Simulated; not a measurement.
Consider the ligand exchange at the Si–S bond: `CC(C)S[SiH3]` + `[NH2][GeH3]` → `[SiH3][NH][GeH3]` + `CC(C)S`.

Calculated with an electronic-structure code (gas phase, PBE0-D4/def2-TZVP geometries, no zero-point term in ΔE). CCSD(T)/CBS is the MP2 limit (def2-TZVPP, def2-QZVPP) plus CCSD(T) − MP2 in def2-TZVPP, frozen cores. For Ge outer-core shells are correlated without core-valence functions, which leaves a few kJ/mol of doubt a bond. Scalar relativity is left out up to krypton. One conformer a species, not always the lowest.

```csv
level,ΔE (kJ/mol)
CCSD(T)/def2-TZVPP,-2.5
HF/CBS(def2),-14.9
```

Task: What does CCSD(T)/CBS give? (Estimate.)

Result: Computed: +0.3 kJ/mol. The listed levels differ from it by -2.8, -15.2 kJ/mol.

Largest T1 diagnostic among the species: 0.011.

From PBE to PBE0 (25 % exact exchange), in def2-TZVPP and without D4, ΔE moves by −3.8 kJ/mol. In def2-TZVPP, CCSD(T) changes the Hartree–Fock value by +11.1 kJ/mol (the triples alone add +2.9 kJ/mol) and MP2 changes it by +13.4 kJ/mol. The D4 term adds +3.1 kJ/mol with B3LYP and +1.9 kJ/mol with PBE0; it sums over pairs of atoms, weighted by their polarisabilities, and B3LYP, whose exchange is more repulsive, gets the larger term.

B3LYP here is the variant with VWN-RPA as its local correlation; programs differ in this.

CCSD(T)/CBS has its own doubt, a few kJ/mol and more with outer-core shells, so smaller differences from it don't rank the levels.

Wall-clock times of runs on species here (7 to 15 atoms): PBE0-D4/def2-TZVPP single point (4 runs), 1.4 to 3.5 s each on 2 to 4 threads, plus one NVIDIA H100 GPU for one of the runs; PBE0-D4/def2-TZVP vibrational analysis (3 runs), 38 s to 2.2 min each on 2 to 4 threads. The processor was AMD EPYC 7R13 (where recorded). Some hosts and some GPUs were shared, so the times are rough. The program was a development build.
